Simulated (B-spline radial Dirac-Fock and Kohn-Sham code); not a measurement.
# Core and valence levels of Ds⁷²⁺

System: Ds⁷²⁺, [Kr] 4d2 (predicted ground configuration); nuclear rms radius 6.0522 fm (A = 282).

The computed values come from a radial atomic solver: Dirac-Fock (average of configuration) total-energy differences with a finite nucleus, the Breit interaction including its frequency dependence, and self-energy and vacuum-polarisation corrections. Correlation energy is missing from these numbers. Energies are counted from the vacuum level.

All terms are in eV, carry their sign (relaxation lowers the binding energy) and add up to the binding energy; ⟨r⟩ is the mean radius of the orbital in the initial state.

```tsv
subshell	−ε (Koopmans)	relaxation	Gaunt	retardation	QED	binding energy	⟨r⟩ (bohr)
K	187991.7	-80.33	-1024.43	99.92	-494.67	186492.2	0.010
L1	41850.1	-30.68	-142.84	12.43	-93.45	41595.5	0.042
L2	40803.2	-37.93	-231.53	16.74	-18.22	40532.3	0.033
L3	30994.4	-27.43	-128.90	33.78	-14.04	30857.8	0.045
M1	14542.3	-7.55	-33.82	3.41	-21.74	14482.6	0.109
M2	14062.6	-8.95	-52.02	3.18	-4.88	14000.0	0.101
M3	11609.3	-6.11	-29.00	7.90	-4.43	11577.6	0.123
M4	10894.5	-8.40	-22.32	2.28	1.10	10867.2	0.105
M5	10462.7	-7.41	-16.22	2.52	0.16	10441.7	0.111
N1	6886.7	-1.11	-11.69	1.34	-7.24	6868.0	0.220
N2	6652.7	-1.33	-17.20	1.18	-1.57	6633.8	0.215
N3	5814.6	-0.90	-9.77	2.93	-1.55	5805.3	0.246
N4,5	5415.3	-0.99	-6.02	1.10	0.12	5409.5	0.241
```

For the deepest level, K (1s), the Breit terms make up -0.496 % of the binding energy, QED -0.265 % and orbital relaxation -0.043 %.

Spin-orbit splittings: 2p 9674.5 eV, 3p 2422.4 eV, 3d 425.5 eV, 4p 828.5 eV.

Going to the tabulated ground configuration of the next ion removes an electron from N4,5 (4d), computed at 5409.5 eV. NIST lists 5500 ± 70 eV as the ionisation energy of this species (theoretical), +90.53 eV from the computed value. Where a p, d or f shell is open in either ion the computed value averages over both j values and all terms, while the table refers to the lowest levels; that difference holds spin-orbit splitting (largest in heavy or highly charged ions), term energies where several electrons share open shells, and correlation, and it can reach 10 % or more.
